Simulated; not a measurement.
The numbers below are computed, except where a source is named.
All-electron atom: Pa3+ in [Rn] 5f2 (the NIST ground configuration). Code: a radial shooting solver on a logarithmic mesh with Libxc functionals. Model: scalar-relativistic Kohn-Sham, Wu-Cohen GGA, spin-unpolarised, spherical densities, finite nucleus; Fermi nuclear charge, rms radius 5.6995 fm.

Radial electron density D(r) = 4 pi r^2 rho(r):

r (bohr),D(r) (e/bohr)
0.001329,30.00
0.001547,36.19
0.001786,42.95
0.002063,50.62
0.002402,59.69
0.002774,69.10
0.003204,79.15
0.003729,90.14
0.004307,100.5
0.004974,110.3
0.005791,119.2
0.006688,125.8
0.007785,130.0
0.008991,131.0
0.01038,129.1
0.01209,124.7
0.01396,119.8
0.01612,116.0
0.01877,115.7
0.02168,120.9
0.02503,132.0
0.02914,148.4
0.03366,164.5
0.03918,176.1
0.04525,177.6
0.05226,169.0
0.06084,153.9
0.07026,142.7
0.08115,142.1
0.09447,153.9
0.1091,167.5
0.127,169.6
0.1467,153.2
0.1694,126.5
0.1972,106.1
0.2278,105.4
0.263,116.7
0.3062,122.0
0.3536,108.6
0.4084,82.25
0.4754,56.40
0.5491,43.22
0.6392,38.62
0.7382,35.35
0.8526,29.24
0.9925,21.37
1.146,15.48
1.324,11.92
1.541,9.496
1.78,7.291
2.055,4.938
2.393,2.721
2.763,1.260
3.217,0.4470
3.715,0.1352
4.291,0.03252
4.995,0.005599
5.769,0.0008413

D(r) has 4 maxima, at r = 0.00878, 0.0431, 0.120, 0.297 bohr, and minima at 0.0176, 0.0761, 0.212 bohr, inside which lie 1.85, 10.88, 30.05 electrons.

Cost: the calculation behind this took 0.18 s on one thread (processor not recorded).
